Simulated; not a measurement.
Pb2+, configuration [Hg] (the NIST ground configuration). All-electron calculation, scalar-relativistic Kohn-Sham, BP86, spin-polarised, spherical densities, finite nucleus; Fermi nuclear charge, rms radius 5.5012 fm. Program: a radial shooting solver on a logarithmic mesh with Libxc functionals.

Unscreened Slater integrals over Kohn-Sham orbitals (cm^-1). They are taken over the spin-up orbitals. Empty in this configuration: 6p.

F0(6s,6s): 91124
F0(6s,5d): 107430
G2(6s,5d): 23376
F0(6s,5p): 112210
G1(6s,5p): 8652.6
F0(6s,4f): 119410
G3(6s,4f): 3387.9
F0(6s,6p): 79480
G1(6s,6p): 49271
F0(5d,5d): 153400
F2(5d,5d): 79975
F4(5d,5d): 53291
F0(5d,5p): 172430
F2(5d,5p): 86660
G1(5d,5p): 105350
G3(5d,5p): 65501
F0(5d,4f): 198180
F2(5d,4f): 47502
F4(5d,4f): 22213
G1(5d,4f): 14354
G3(5d,4f): 14147
G5(5d,4f): 11509
F0(5d,6p): 88250
F2(5d,6p): 28336
G1(5d,6p): 11561
G3(5d,6p): 9696.7
F0(5p,5p): 202040
F2(5p,5p): 108960
F0(5p,4f): 249470
F2(5p,4f): 76964
G2(5p,4f): 27126
G4(5p,4f): 23593
F0(5p,6p): 90890
F2(5p,6p): 21143
G0(5p,6p): 3619.0
G2(5p,6p): 4887.6
F0(4f,4f): 441130
F2(4f,4f): 221770
F4(4f,4f): 141840
F6(4f,4f): 102850
F0(4f,6p): 95147
F2(4f,6p): 9433.0
G2(4f,6p): 2107.7
G4(4f,6p): 1984.7
F0(6p,6p): 72048
F2(6p,6p): 39454

Run time: the calculation behind this took 0.31 s of wall time on one thread of Arm Neoverse V2. The host was shared with other jobs.
